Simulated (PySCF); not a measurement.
A GIAO shielding run with PySCF 2.14.0 with density-fitted response routines (density fitting, non-relativistic, gas phase) on SMILES c1ccc(-c2ccccc2)nc1, C11H9N:

```
{"job": {"kind": "nmr", "xc": "PBE0", "basis": "pcSseg-1"}, "charge": 0, "multiplicity": 1}
C      3.425014    -0.506955    -0.116915
C      2.906572     0.588904     0.551485
C      1.540591     0.797129     0.601428
C      0.664157    -0.092018    -0.019276
C     -0.796919     0.078514     0.001033
C     -1.437734     1.141723     0.643453
C     -2.818191     1.218797     0.609342
C     -3.533213     0.239830    -0.061567
C     -2.812246    -0.777232    -0.669567
N     -1.499041    -0.857201    -0.641063
C      1.200637    -1.193209    -0.689777
C      2.564885    -1.398179    -0.737976
H      4.493031    -0.664428    -0.152858
H      3.571937     1.287604     1.037976
H      1.169390     1.661226     1.130481
H     -0.874748     1.899741     1.163107
H     -3.330264     2.034044     1.100927
H     -4.610472     0.264304    -0.111619
H     -3.313968    -1.571293    -1.209055
H      0.519555    -1.878846    -1.168409
H      2.962105    -2.255512    -1.261621
```

Hardware: 1 thread of an Arm Neoverse V2, shared host. The job also computes population analyses, field gradients, ring-centre shieldings.

Task: How large is the calculation?

Result: 82 electrons, 249 basis functions and 1275 auxiliary functions.

Task: How long does it take?

Result: 46 s of wall time, with 14 SCF cycles and 5 response iterations. Times on a shared host scatter by some tens of per cent.
